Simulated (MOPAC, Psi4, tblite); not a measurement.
Interaction energy of C3H6O ··· O2S (SMILES CC(C)=O and O=S=O). Monomers: optimised at B3LYP-D3(BJ) (def2-TZVP), held rigid. Orientation: lowest of the rigid-body minima from ten starts at GFN2-xTB (searched outside a hard wall at short contacts). Only R, the distance of the centres of mass, is varied, so the lowest point isn't the relaxed dimer. The shortest distances reach bonding range, where SAPT0 and rigid monomers are unreliable.

PM3, restricted, heats of formation (MOPAC); GFN2-xTB (tblite); PM7, restricted, heats of formation (MOPAC); SAPT0/jun-cc-pVDZ, frozen core (Psi4).

Interaction energies in kcal/mol; the last columns give the difference from SAPT0:

```csv
R / Å,PM3,GFN2-xTB,PM7,SAPT0/jun-cc-pVDZ,PM3 − SAPT0/jun-cc-pVDZ,GFN2-xTB − SAPT0/jun-cc-pVDZ,PM7 − SAPT0/jun-cc-pVDZ
2.95,8.71,-12.77,1.81,-1.07,9.79,-11.70,2.88
3.17,8.20,-15.35,-1.58,-5.45,13.66,-9.90,3.87
3.35,6.16,-14.40,-2.62,-7.20,13.35,-7.21,4.58
3.58,3.34,-11.83,-3.21,-7.73,11.07,-4.10,4.52
3.90,0.73,-8.34,-3.56,-6.84,7.57,-1.50,3.28
4.16,-0.40,-6.28,-3.58,-5.69,5.29,-0.59,2.11
4.69,-1.17,-3.84,-3.02,-3.64,2.47,-0.20,0.62
5.36,-1.06,-2.28,-2.13,-2.09,1.03,-0.19,-0.04
6.36,-0.65,-1.15,-1.26,-1.02,0.37,-0.13,-0.24
7.64,-0.35,-0.56,-0.75,-0.49,0.14,-0.07,-0.26
```

PM3 is furthest from SAPT0/jun-cc-pVDZ at 3.17 (13.66 kcal/mol, above); its mean absolute difference over the points is 6.47 kcal/mol.

GFN2-xTB is furthest from SAPT0/jun-cc-pVDZ at 2.95 (-11.70 kcal/mol, below); its mean absolute difference over the points is 3.56 kcal/mol.

PM7 is furthest from SAPT0/jun-cc-pVDZ at 3.35 (4.58 kcal/mol, above); its mean absolute difference over the points is 2.24 kcal/mol.
